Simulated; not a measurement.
Values are calculated unless marked as measured or tabulated.
All-electron atom: Cm in [Rn] 5f7 6d1 7s2. Level of theory: scalar-relativistic Kohn-Sham, B86b exchange with PBE correlation, spin-polarised, spherical densities, finite nucleus; open shells are filled with parallel spins first (spin-orbit coupling, left out, can overturn this in heavy ions); Fermi nuclear charge, rms radius 5.8153 fm (a radial shooting solver on a logarithmic mesh with Libxc functionals).

Normalised radial functions P(r) = r R(r), r in bohr:

```
   r/bohr * 5f up, o 5f down, + 6d up (the largest magnitude, 0.97, reaches the edge; | marks zero, & curves that meet)
0.0005249                             &
0.0007229                             &
0.0009955                             &
 0.001382                             &
 0.001903                             &
 0.002621                             &
 0.003609                             &
 0.005011                             &
   0.0069                             &
 0.009502                             &
  0.01309                             &
  0.01802                             &
  0.02502                             &+
  0.03445                             &+
  0.04744                             |&+
  0.06534                             | &+
   0.0907                             |  + &
   0.1249                             | +     o*
    0.172                           + |           o*
   0.2369                        +    |            o*
   0.3262                          +  |       &
   0.4528                       &     |  +
   0.6236         *o                  |      +
   0.8588  *o                         |   +
    1.183    *o                 +     |
    1.642            & +              |
    2.261            +      o*        |
    3.114              +         o*   |
    4.288                   +       o*|
    5.905                        +   o*
    8.197                           + &
    11.29                            +&
```

5f up: eigenvalue -8.203 eV, 1 radial node at r = 0.401 bohr, <r> = 1.22 bohr, 90 % of the charge inside 1.95 bohr. 5f down (empty): eigenvalue -4.051 eV, 1 radial node at r = 0.400 bohr, <r> = 1.27 bohr, 90 % of the charge inside 2.08 bohr. 6d up: eigenvalue -2.470 eV, 3 radial nodes at r = 0.146, 0.386, 0.978 bohr, <r> = 3.06 bohr, 90 % of the charge inside 4.91 bohr.

Run time: the run behind this took 0.35 s of wall time on one thread (processor not recorded).
